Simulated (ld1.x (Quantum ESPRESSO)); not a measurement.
# neptunium (Np): variants of one RRKJ potential

Base potential:

neptunium, norm-conserving RRKJ (Kleinman–Bylander form), made with ld1.x (Quantum ESPRESSO) 7.5 (LDA (PZ), scalar-relativistic). Core [Rn], reference 5f4 6d1 7s2 7p0. Waves: 7p (bound, empty): rc 4.00 bohr; 6d (bound): rc 4.20 bohr; 5f (bound): rc 1.30 bohr; 7s (bound): rc 3.05 bohr. Local part: the s channel. Core correction: none.

All-electron outer shells of the reference configuration (LDA (PZ), scalar-relativistic, ld1.x):

```
shell  level (eV)  outermost node (bohr)  outermost maximum (bohr)
   6s      -50.18                   0.76                      1.31
   6p      -24.13                   0.87                      1.58
   7s       -4.48                   1.71                      3.38
   5f       -4.41                   0.43                      1.02
   6d       -2.42                   1.05                      2.38
   7p       -1.21                   2.17                      4.92
```

Cutoffs, loose and tight: the cutoffs (Ry, on a coarse ladder) from which the occupation-weighted sum of valence levels, in a spherical-Bessel basis at the reference potential, stays within 10 and 1 mRy of its value at 400 Ry. They do not see the model core or the augmentation charge, which bear on the density cutoff. Test errors are all-electron minus pseudo excitation energies from the reference, over the configurations 5f4 6d1 7s1 7p0; 5f4 6d1 7s0 7p0; 5f4 6d0 7s0 7p0; 5f4 6d0 7s2 7p1; 5f3 6d0 7s0 7p0; 5f4 6d1 7s0 7p1; 5f4 6d1 7s1 7p1 (two spin-polarised tests are not counted in the largest error). A dash means not determined; rows that change the core or the reference have their own tests. The largest error is taken over the tests solved by every variant that gives reliable tests at all: 5f3 6d0 7s0 7p0; 5f4 6d0 7s0 7p0; 5f4 6d0 7s2 7p1; 5f4 6d1 7s0 7p0; 5f4 6d1 7s0 7p1; 5f4 6d1 7s1 7p0; 5f4 6d1 7s1 7p1.

```csv
change,outcome,"cutoff, loose","cutoff, tight",bound ghosts,largest test error (meV)
base,generated,100 Ry,110 Ry,none,-527
core correction a·sin(br)/r model core inside 1.12 bohr,generated,100 Ry,110 Ry,none,-1887
"all radii scaled by about 0.76 (s 2.34, p 3.06, d 3.20, f 1.00 bohr)",failed: compute_chi: n is too large,–,–,–,–
wave 7p (bound): rc 4.00 bohr becomes 7p (bound): rc 2.90 bohr,failed: compute_chi: n is too large,–,–,–,–
"core [Xe] 4f14, valence charge 25; reference 5d10 5f4 6s2 6p6 6d1 7s1.5 7p0; waves now 6s (bound): rc 2.40 bohr; 6p (bound): rc 3.05 bohr; 5d (bound): rc 1.00 bohr; 5f (bound): rc 1.45 bohr; local potential all-electron potential smoothed inside 1.40 bohr (lloc = -1); core correction a·sin(br)/r model core inside 0.70 bohr",failed: run_pseudo: Errors in PS-KS equation,–,–,–,–
wave 5f (bound): rc 1.30 bohr becomes 5f (bound): rc 0.84 bohr,generated,230 Ry,260 Ry,none,-545
local potential all-electron potential smoothed inside 1.70 bohr (lloc = -1),failed: compute_chi: n is too large,–,–,–,–
wave 7s (bound): rc 3.05 bohr becomes 7s (bound): rc 2.24 bohr,generated,100 Ry,120 Ry,none,-1074
type TM semilocal; local potential the d channel,generated,120 Ry,140 Ry,none,+440
fully relativistic,failed: compute_phi: phi has nodes before r_c,–,–,–,–
```

Q: What comes out with this change to the base: wave 6d (bound): rc 4.20 bohr becomes 6d (bound): rc 4.54 bohr?

A: outcome: generated; cutoff, loose: 100 Ry; cutoff, tight: 110 Ry; bound ghosts: none; largest test error (meV): +526.

Q: What comes out with this change to the base: all radii scaled by about 1.34 (s 4.10, p 5.38, d 5.64, f 1.74 bohr)?

A: outcome: generated; cutoff, loose: 70 Ry; cutoff, tight: 90 Ry; bound ghosts: none; largest test error (meV): +839.

Run times: 12 timed runs behind this (5 unconverged or failed) lasted 0.17 to 3.8 s of wall time each (median 2.7 s), on one thread (processor not recorded).
